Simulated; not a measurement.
Input for C₈H₂₄N₄Ti, SMILES C[N](C)[Ti]([N](C)C)([N](C)C)[N](C)C, multiplicity 1, PBE-D3(BJ)/def2-SVP.

Input:
```yaml
crystal:
  periodic: [false, false, false]
  atoms:
    - {symbol: Ti, position_ang: [-0.00000000, 0.00000000, -0.00000000]}
    - {symbol: N, position_ang: [-1.15213378, -1.03551692, 1.03265787]}
    - {symbol: C, position_ang: [-0.49998568, -1.78406838, 2.08078308]}
    - {symbol: C, position_ang: [-2.48153210, -0.64002389, 1.42298656]}
    - {symbol: N, position_ang: [-1.03551691, 1.15213379, -1.03265786]}
    - {symbol: C, position_ang: [-1.78406838, 0.49998568, -2.08078309]}
    - {symbol: C, position_ang: [-0.64002389, 2.48153211, -1.42298656]}
    - {symbol: N, position_ang: [1.15213378, 1.03551692, 1.03265786]}
    - {symbol: C, position_ang: [0.49998568, 1.78406837, 2.08078309]}
    - {symbol: C, position_ang: [2.48153211, 0.64002389, 1.42298657]}
    - {symbol: N, position_ang: [1.03551692, -1.15213378, -1.03265787]}
    - {symbol: C, position_ang: [0.64002389, -2.48153211, -1.42298657]}
    - {symbol: C, position_ang: [1.78406838, -0.49998568, -2.08078309]}
    - {symbol: H, position_ang: [0.53672165, -1.99847370, 1.78811366]}
    - {symbol: H, position_ang: [-0.49492013, -1.23350117, 3.04337695]}
    - {symbol: H, position_ang: [-1.01685204, -2.74360646, 2.26713485]}
    - {symbol: H, position_ang: [-2.47934956, -0.06106288, 2.36909405]}
    - {symbol: H, position_ang: [-2.92910170, -0.02306734, 0.63766412]}
    - {symbol: H, position_ang: [-3.12747503, -1.52138725, 1.58716482]}
    - {symbol: H, position_ang: [-1.99847370, -0.53672165, -1.78811366]}
    - {symbol: H, position_ang: [-2.74360646, 1.01685204, -2.26713485]}
    - {symbol: H, position_ang: [-1.23350118, 0.49492014, -3.04337695]}
    - {symbol: H, position_ang: [-0.06106288, 2.47934957, -2.36909404]}
    - {symbol: H, position_ang: [-1.52138725, 3.12747504, -1.58716481]}
    - {symbol: H, position_ang: [-0.02306735, 2.92910171, -0.63766412]}
    - {symbol: H, position_ang: [0.49492014, 1.23350118, 3.04337695]}
    - {symbol: H, position_ang: [-0.53672165, 1.99847371, 1.78811366]}
    - {symbol: H, position_ang: [1.01685204, 2.74360647, 2.26713485]}
    - {symbol: H, position_ang: [2.47934957, 0.06106287, 2.36909403]}
    - {symbol: H, position_ang: [3.12747504, 1.52138725, 1.58716481]}
    - {symbol: H, position_ang: [2.92910170, 0.02306734, 0.63766411]}
    - {symbol: H, position_ang: [1.52138724, -3.12747504, -1.58716481]}
    - {symbol: H, position_ang: [0.02306735, -2.92910171, -0.63766412]}
    - {symbol: H, position_ang: [0.06106287, -2.47934956, -2.36909404]}
    - {symbol: H, position_ang: [1.23350117, -0.49492013, -3.04337695]}
    - {symbol: H, position_ang: [2.74360646, -1.01685203, -2.26713486]}
    - {symbol: H, position_ang: [1.99847370, 0.53672165, -1.78811367]}
basis:
  gaussian:
    orbitals: def2-SVP
hamiltonian:
  xc: pbe
  dispersion: d3bj
relax: {f_tol: 0.004, max_steps: 200}
```

Output:

```
WARN dft: RAYON_NUM_THREADS=8 ignored (pool sized by the plan → 8); use --threads N
Functional definition: PBE
integrals: 0.66 GiB planned
3724 factors; their error is unknown
mean field: 3.25 GiB planned
mean field evaluation 1: about -37686.7327 eV, gradient 1.3e2 eV
mean field evaluation 2: about -37355.4647 eV, gradient 4.3e2 eV
mean field evaluation 4: about -37680.4611 eV, gradient 1.6e2 eV
mean field evaluation 8: about -37726.1149 eV, gradient 2.3e0 eV
mean field evaluation 16: about -37725.9526 eV, gradient 6.0e-2 eV
mean field -37725.95257327 eV, -1386.4031854984 hartree, gradient 5.3e-5 eV, S^2 0.000000; 0 other end points of the search recorded, 0 dependent functions left out
the calculation of the forces begins
reference -37725.95263729 eV, -1386.4031878514 hartree; 61, 61 occupied and 258, 258 virtual orbitals, 3724 factors
relax step   1: F+E_penalty+E_count = -37727.16385542 eV  Δ(F+E_penalty+E_count) = +0.000e0 eV  max|allowed force component| = 9.553e-1 eV/Å  Δτ_max = 0.0000 Å  (38 SCF iters, accepted)
these checks for a lower state are left out or cut short: starts, cluster_reference, orbital_swaps, neighbouring_geometries, increment
integrals: 0.65 GiB planned
3724 factors; their error is unknown
mean field: 3.21 GiB planned
mean field evaluation 32: about -37726.4074 eV, gradient 9.5e-6 eV
mean field -37726.40744057 eV, -1386.4199015634 hartree, gradient 9.2e-6 eV, S^2 0.000000; 0 other end points of the search recorded, 0 dependent functions left out
the calculation of the forces begins
reference -37726.40750259 eV, -1386.4199038426 hartree; 61, 61 occupied and 258, 258 virtual orbitals, 3724 factors
relax step   2: F+E_penalty+E_count = -37727.56977299 eV  Δ(F+E_penalty+E_count) = -4.059e-1 eV  max|allowed force component| = 3.795e-1 eV/Å  Δτ_max = 0.1581 Å  (40 SCF iters, accepted)
these checks for a lower state are left out or cut short: starts, cluster_reference, orbital_swaps, neighbouring_geometries, increment
integrals: 0.65 GiB planned
3724 factors; their error is unknown
mean field: 3.18 GiB planned
mean field -37726.50569512 eV, -1386.4235123515 hartree, gradient 3.2e-5 eV, S^2 0.000000; 0 other end points of the search recorded, 0 dependent functions left out
the calculation of the forces begins
reference -37726.50575498 eV, -1386.4235145515 hartree; 61, 61 occupied and 258, 258 virtual orbitals, 3724 factors
relax step   3: F+E_penalty+E_count = -37727.64678893 eV  Δ(F+E_penalty+E_count) = -7.702e-2 eV  max|allowed force component| = 2.313e-1 eV/Å  Δτ_max = 0.1757 Å  (34 SCF iters, accepted)
these checks for a lower state are left out or cut short: starts, cluster_reference, orbital_swaps, neighbouring_geometries, increment
integrals: 0.65 GiB planned
3724 factors; their error is unknown
mean field: 3.17 GiB planned
mean field -37726.54950639 eV, -1386.4251223862 hartree, gradient 2.5e-5 eV, S^2 0.000000; 0 other end points of the search recorded, 0 dependent functions left out
the calculation of the forces begins
reference -37726.54956526 eV, -1386.4251245495 hartree; 61, 61 occupied and 258, 258 virtual orbitals, 3724 factors
relax step   4: F+E_penalty+E_count = -37727.68772884 eV  Δ(F+E_penalty+E_count) = -4.094e-2 eV  max|allowed force component| = 1.793e-1 eV/Å  Δτ_max = 0.1391 Å  (32 SCF iters, accepted)
these checks for a lower state are left out or cut short: starts, cluster_reference, orbital_swaps, neighbouring_geometries, increment
integrals: 0.65 GiB planned
3724 factors; their error is unknown
mean field: 3.17 GiB planned
mean field -37726.58670960 eV, -1386.4264895788 hartree, gradient 1.0e-5 eV, S^2 0.000000; 0 other end points of the search recorded, 0 dependent functions left out
the calculation of the forces begins
reference -37726.58676791 eV, -1386.4264917218 hartree; 61, 61 occupied and 258, 258 virtual orbitals, 3724 factors
relax step   5: F+E_penalty+E_count = -37727.72572384 eV  Δ(F+E_penalty+E_count) = -3.799e-2 eV  max|allowed force component| = 2.120e-1 eV/Å  Δτ_max = 0.1783 Å  (33 SCF iters, accepted)
these checks for a lower state are left out or cut short: starts, cluster_reference, orbital_swaps, neighbouring_geometries, increment
integrals: 0.64 GiB planned
3724 factors; their error is unknown
mean field: 3.16 GiB planned
mean field evaluation 64: about -37726.6091 eV, gradient 1.2e-5 eV
mean field -37726.60909280 eV, -1386.4273121465 hartree, gradient 1.1e-5 eV, S^2 0.000000; 0 other end points of the search recorded, 0 dependent functions left out
the calculation of the forces begins
reference -37726.60915096 eV, -1386.4273142837 hartree; 61, 61 occupied and 258, 258 virtual orbitals, 3724 factors
relax step   6: F+E_penalty+E_count = -37727.74884687 eV  Δ(F+E_penalty+E_count) = -2.312e-2 eV  max|allowed force component| = 1.799e-1 eV/Å  Δτ_max = 0.0984 Å  (34 SCF iters, accepted)
these checks for a lower state are left out or cut short: starts, cluster_reference, orbital_swaps, neighbouring_geometries, increment
integrals: 0.65 GiB planned
3724 factors; their error is unknown
mean field: 3.17 GiB planned
mean field -37726.62940951 eV, -1386.4280587718 hartree, gradient 1.1e-5 eV, S^2 0.000000; 0 other end points of the search recorded, 0 dependent functions left out
the calculation of the forces begins
reference -37726.62946724 eV, -1386.4280608930 hartree; 61, 61 occupied and 258, 258 virtual orbitals, 3724 factors
relax step   7: F+E_penalty+E_count = -37727.76848367 eV  Δ(F+E_penalty+E_count) = -1.964e-2 eV  max|allowed force component| = 1.121e-1 eV/Å  Δτ_max = 0.1182 Å  (34 SCF iters, accepted)
these checks for a lower state are left out or cut short: starts, cluster_reference, orbital_swaps, neighbouring_geometries, increment
integrals: 0.64 GiB planned
3724 factors; their error is unknown
mean field: 3.16 GiB planned
mean field -37726.63663615 eV, -1386.4283243456 hartree, gradient 2.5e-5 eV, S^2 0.000000; 0 other end points of the search recorded, 0 dependent functions left out
the calculation of the forces begins
reference -37726.63669330 eV, -1386.4283264458 hartree; 61, 61 occupied and 258, 258 virtual orbitals, 3724 factors
relax step   8: F+E_penalty+E_count = -37727.77614350 eV  Δ(F+E_penalty+E_count) = -7.660e-3 eV  max|allowed force component| = 9.203e-2 eV/Å  Δτ_max = 0.0858 Å  (33 SCF iters, accepted)
these checks for a lower state are left out or cut short: starts, cluster_reference, orbital_swaps, neighbouring_geometries, increment
integrals: 0.64 GiB planned
3724 factors; their error is unknown
mean field: 3.15 GiB planned
mean field -37726.64025168 eV, -1386.4284572141 hartree, gradient 1.2e-5 eV, S^2 0.000000; 0 other end points of the search recorded, 0 dependent functions left out
the calculation of the forces begins
reference -37726.64030827 eV, -1386.4284592935 hartree; 61, 61 occupied and 258, 258 virtual orbitals, 3724 factors
relax step   9: F+E_penalty+E_count = -37727.77394753 eV  Δ(F+E_penalty+E_count) = +2.196e-3 eV  max|allowed force component| = 1.496e-1 eV/Å  Δτ_max = 0.1146 Å  (35 SCF iters, rejected (line search))
these checks for a lower state are left out or cut short: starts, cluster_reference, orbital_swaps, neighbouring_geometries, increment
integrals: 0.64 GiB planned
3724 factors; their error is unknown
mean field: 3.16 GiB planned
mean field evaluation 96: about -37726.6415 eV, gradient 1.2e-5 eV
mean field -37726.64145113 eV, -1386.4285012930 hartree, gradient 1.2e-5 eV, S^2 0.000000; 0 other end points of the search recorded, 0 dependent functions left out
the calculation of the forces begins
reference -37726.64150795 eV, -1386.4285033813 hartree; 61, 61 occupied and 258, 258 virtual orbitals, 3724 factors
relax step  10: F+E_penalty+E_count = -37727.77880636 eV  Δ(F+E_penalty+E_count) = -2.663e-3 eV  max|allowed force component| = 2.450e-2 eV/Å  Δτ_max = 0.0489 Å  (34 SCF iters, accepted)
these checks for a lower state are left out or cut short: starts, cluster_reference, orbital_swaps, neighbouring_geometries, increment
integrals: 0.64 GiB planned
3724 factors; their error is unknown
mean field: 3.16 GiB planned
mean field -37726.64264406 eV, -1386.4285451323 hartree, gradient 1.2e-5 eV, S^2 0.000000; 0 other end points of the search recorded, 0 dependent functions left out
the calculation of the forces begins
reference -37726.64270071 eV, -1386.4285472142 hartree; 61, 61 occupied and 258, 258 virtual orbitals, 3724 factors
relax step  11: F+E_penalty+E_count = -37727.77913766 eV  Δ(F+E_penalty+E_count) = -3.313e-4 eV  max|allowed force component| = 2.144e-2 eV/Å  Δτ_max = 0.0325 Å  (35 SCF iters, accepted)
these checks for a lower state are left out or cut short: starts, cluster_reference, orbital_swaps, neighbouring_geometries, increment
integrals: 0.64 GiB planned
3724 factors; their error is unknown
mean field: 3.16 GiB planned
mean field -37726.64231095 eV, -1386.4285328909 hartree, gradient 1.2e-5 eV, S^2 0.000000; 0 other end points of the search recorded, 0 dependent functions left out
the calculation of the forces begins
reference -37726.64236762 eV, -1386.4285349735 hartree; 61, 61 occupied and 258, 258 virtual orbitals, 3724 factors
relax step  12: F+E_penalty+E_count = -37727.77926782 eV  Δ(F+E_penalty+E_count) = -1.302e-4 eV  max|allowed force component| = 2.499e-3 eV/Å  Δτ_max = 0.0046 Å  (36 SCF iters, accepted)
integrals: 0.64 GiB planned
3724 factors; their error is unknown
mean field: 3.16 GiB planned
mean field -37726.64231095 eV, -1386.4285328909 hartree, gradient 3.1e-5 eV, S^2 0.000000; 1 other end points of the search recorded, 0 dependent functions left out
the calculation of the forces begins
reference -37726.64236762 eV, -1386.4285349735 hartree; 61, 61 occupied and 258, 258 virtual orbitals, 3724 factors
Total energy: -37727.77932449 eV, -1386.4703173678 hartree
Atom 0 at    -0.000000    -0.000000    -0.000000 Å, force    -0.000000    -0.000000     0.000000 eV/Å
Atom 1 at    -1.313090    -0.862631     1.101288 Å, force    -0.002032     0.000515    -0.000275 eV/Å
Atom 2 at    -0.830277    -1.604429     2.245782 Å, force    -0.001220     0.001624     0.000708 eV/Å
Atom 3 at    -2.750846    -0.830568     0.988038 Å, force     0.002175     0.001184     0.002499 eV/Å
Atom 4 at    -0.862631     1.313090    -1.101288 Å, force     0.000515     0.002032     0.000275 eV/Å
Atom 5 at    -1.604429     0.830277    -2.245782 Å, force     0.001624     0.001220    -0.000708 eV/Å
Atom 6 at    -0.830568     2.750846    -0.988038 Å, force     0.001184    -0.002175    -0.002499 eV/Å
Atom 7 at     1.313090     0.862631     1.101288 Å, force     0.002032    -0.000515    -0.000275 eV/Å
Atom 8 at     0.830277     1.604429     2.245782 Å, force     0.001220    -0.001624     0.000708 eV/Å
Atom 9 at     2.750846     0.830568     0.988038 Å, force    -0.002175    -0.001184     0.002499 eV/Å
Atom 10 at     0.862631    -1.313090    -1.101288 Å, force    -0.000515    -0.002032     0.000275 eV/Å
Atom 11 at     0.830568    -2.750846    -0.988038 Å, force    -0.001184     0.002175    -0.002499 eV/Å
Atom 12 at     1.604429    -0.830277    -2.245782 Å, force    -0.001624    -0.001220    -0.000708 eV/Å
Atom 13 at     0.278546    -1.554372     2.302806 Å, force    -0.000406     0.000373    -0.000377 eV/Å
Atom 14 at    -1.232085    -1.205200     3.211276 Å, force     0.000552    -0.000237    -0.001145 eV/Å
Atom 15 at    -1.114664    -2.685775     2.201597 Å, force    -0.000328    -0.002103     0.000248 eV/Å
Atom 16 at    -3.234832    -0.369159     1.886114 Å, force     0.000778     0.000096    -0.001079 eV/Å
Atom 17 at    -3.060172    -0.239957     0.102797 Å, force     0.000737    -0.000051    -0.000298 eV/Å
Atom 18 at    -3.188156    -1.855383     0.885811 Å, force    -0.000076    -0.001607    -0.000222 eV/Å
Atom 19 at    -1.554371    -0.278546    -2.302807 Å, force     0.000373     0.000406     0.000377 eV/Å
Atom 20 at    -2.685775     1.114664    -2.201597 Å, force    -0.002103     0.000328    -0.000248 eV/Å
Atom 21 at    -1.205200     1.232086    -3.211276 Å, force    -0.000237    -0.000552     0.001145 eV/Å
Atom 22 at    -0.369159     3.234832    -1.886113 Å, force     0.000096    -0.000778     0.001079 eV/Å
Atom 23 at    -1.855383     3.188156    -0.885811 Å, force    -0.001607     0.000076     0.000222 eV/Å
Atom 24 at    -0.239957     3.060172    -0.102797 Å, force    -0.000051    -0.000737     0.000298 eV/Å
Atom 25 at     1.232085     1.205200     3.211276 Å, force    -0.000552     0.000237    -0.001145 eV/Å
Atom 26 at    -0.278546     1.554372     2.302806 Å, force     0.000406    -0.000373    -0.000377 eV/Å
Atom 27 at     1.114664     2.685775     2.201597 Å, force     0.000328     0.002103     0.000248 eV/Å
Atom 28 at     3.234833     0.369159     1.886113 Å, force    -0.000778    -0.000096    -0.001079 eV/Å
Atom 29 at     3.188156     1.855383     0.885811 Å, force     0.000076     0.001607    -0.000222 eV/Å
Atom 30 at     3.060172     0.239957     0.102797 Å, force    -0.000737     0.000051    -0.000298 eV/Å
Atom 31 at     1.855383    -3.188156    -0.885811 Å, force     0.001607    -0.000076     0.000222 eV/Å
Atom 32 at     0.239957    -3.060172    -0.102797 Å, force     0.000051     0.000737     0.000298 eV/Å
Atom 33 at     0.369159    -3.234833    -1.886114 Å, force    -0.000096     0.000778     0.001079 eV/Å
Atom 34 at     1.205200    -1.232085    -3.211276 Å, force     0.000237     0.000552     0.001145 eV/Å
Atom 35 at     2.685775    -1.114665    -2.201597 Å, force     0.002103    -0.000328    -0.000248 eV/Å
Atom 36 at     1.554372     0.278546    -2.302806 Å, force    -0.000373    -0.000406     0.000377 eV/Å
Dipole moment:    -0.000000     0.000000    -0.000000 e Å
```

Self-consistency was reached.

Cost: about 5 core-minutes (a rough figure).
